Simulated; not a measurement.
Results of a calculation; reference values are marked as such.
La+, 56 electrons, occupied as [Kr] 4d10 5s1.5 5p6 5d2 6p0.5 (fractional occupations, a model configuration).

Code: a radial shooting solver on a logarithmic mesh with Libxc functionals. Model: scalar-relativistic Kohn-Sham, LDA (Slater exchange, Perdew-Wang correlation), spin-polarised, spherical densities, point nucleus; open shells are filled with parallel spins first (spin-orbit coupling, left out, can overturn this in heavy ions).

Energy parts (Ry):
total: -16971.9075
kinetic: 17948.5379
electron-nucleus: -41057.2145
Hartree: 6529.6939
exchange-correlation: -392.9247

Orbitals (lengths in bohr, moments of r in powers of bohr; <r^-3> diverges for s and p1/2; r(90%) holds 90 % of the orbital's charge):
orbital  occ.  eigenvalue (Ry)      <r^2>  <r^-3>   <1/r>  r(90%)
1s up       1        -2845.846  0.0008549       -   61.96  0.0452
1s down     1        -2845.842  0.0008550       -   61.96  0.0452
2s up       1        -453.5622    0.01364       -   14.27   0.166
2s down     1        -453.5552    0.01364       -   14.27   0.166
2p up       3        -406.7708    0.01085    7480   13.55   0.153
2p down     3        -406.7647    0.01085    7480   13.55   0.153
3s up       1        -97.40340    0.09318       -   5.163   0.419
3s down     1        -97.39711    0.09318       -   5.163   0.419
3p up       3        -82.46042    0.09315    1483   4.896   0.425
3p down     3        -82.45391    0.09315    1483   4.896   0.425
3d up       5        -60.93292    0.07981   203.7   4.645   0.407
3d down     5        -60.92567    0.07981   203.7   4.645   0.407
4s up       1        -20.07428     0.4834       -   2.153   0.941
4s down     1        -20.06014     0.4832       -   2.153   0.940
4p up       3        -15.20964     0.5468   318.8   1.986    1.01
4p down     3        -15.19479     0.5464   318.9   1.986    1.01
4d up       5         -8.16866     0.6838   35.73   1.726    1.15
4d down     5         -8.15014     0.6819   35.78   1.727    1.15
5s up       1         -3.38956      2.694       -  0.8569    2.22
5s down   0.5         -3.31393      2.674       -  0.8611    2.21
5p up       3         -2.16131      3.626   48.06  0.7327    2.61
5p down     3         -2.07623      3.598   48.75  0.7366    2.60
5d up       2         -0.69515      8.564   2.743  0.4786    4.16
5d down     0         -0.60249      8.860   2.716  0.4752    4.25
6p up     0.5         -0.43588      26.80   5.796  0.2575    7.05
6p down     0         -0.37645      30.02   4.904  0.2423    7.51

The highest occupied level is 6p up at -5.930 eV. The configuration is held as typed, so some empty levels lie below it. Summed over all electrons, <r^2> = 68.94 bohr^2, which gives a Langevin (diamagnetic) susceptibility term of -54.6 x 10^-6 cm^3/mol. Spin moment in Bohr magnetons: 3. The density falls to 0.001 e/bohr^3 at r = 4.68 bohr.

Timing: the calculation behind this took 0.33 s on one thread (processor not recorded).
